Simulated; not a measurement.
Reactions of C$_{2}$H$_{8}$N$_{2}$W (`[CH3][W]([CH3])(=[NH])=[NH]`).

Calculated with an electronic-structure code (gas phase, PBE0-D4/def2-TZVP geometries, no zero-point term in ΔE). CCSD(T)/CBS adds triple-zeta CCSD(T) − MP2 to the extrapolated MP2 energy (def2 sets, frozen cores). This one scheme is used for every species. Functionals use def2-TZVPP. def2 core potentials past Kr. For W outer-core shells are correlated without core-valence functions, which leaves a few kJ/mol of doubt a bond. One conformer a species, not always the lowest.

| reaction | CCSD(T)/CBS(def2) (kcal/mol) |
| --- | --- |
| `[CH3][W]([CH3])(=[NH])=[NH]` + NH₃ → `[CH3][W](=[NH])(=[NH])[NH2]` + CH₄ | -24.3 |
| `[CH3][W]([CH3])(=[NH])=[NH]` + HCl → `[CH3][W](=[NH])(=[NH])[Cl]` + CH₄ | ? |
| `[CH3][W]([CH3])(=[NH])=[NH]` + H₂O → `[CH3][W](=[NH])(=[NH])[OH]` + CH₄ | -29.1 |
| `[CH3][W]([CH3])(=[NH])=[NH]` + H–F → `[CH3][W](=[NH])(=[NH])[F]` + CH₄ | -35.6 |

Fill in the missing values. (An estimate is asked.)

Computed: `[CH3][W]([CH3])(=[NH])=[NH]` + HCl → `[CH3][W](=[NH])(=[NH])[Cl]` + CH₄: -39.1 kcal/mol.

Largest T1 diagnostic: 0.020, for `[CH3][W]([CH3])(=[NH])=[NH]`.

Wall-clock times of runs on species here (2 to 13 atoms): PBE0-D4/def2-TZVPP single point (10 runs), 0.15 to 4.4 s each; CCSD(T)/def2-TZVPP single point (10 runs), 0.25 s to 27 min each. They ran on 2 to 4 threads of various AMD EPYC, Arm Neoverse and Intel Xeon processors (where recorded). Some hosts were shared, so the times are rough. The program was a development build.
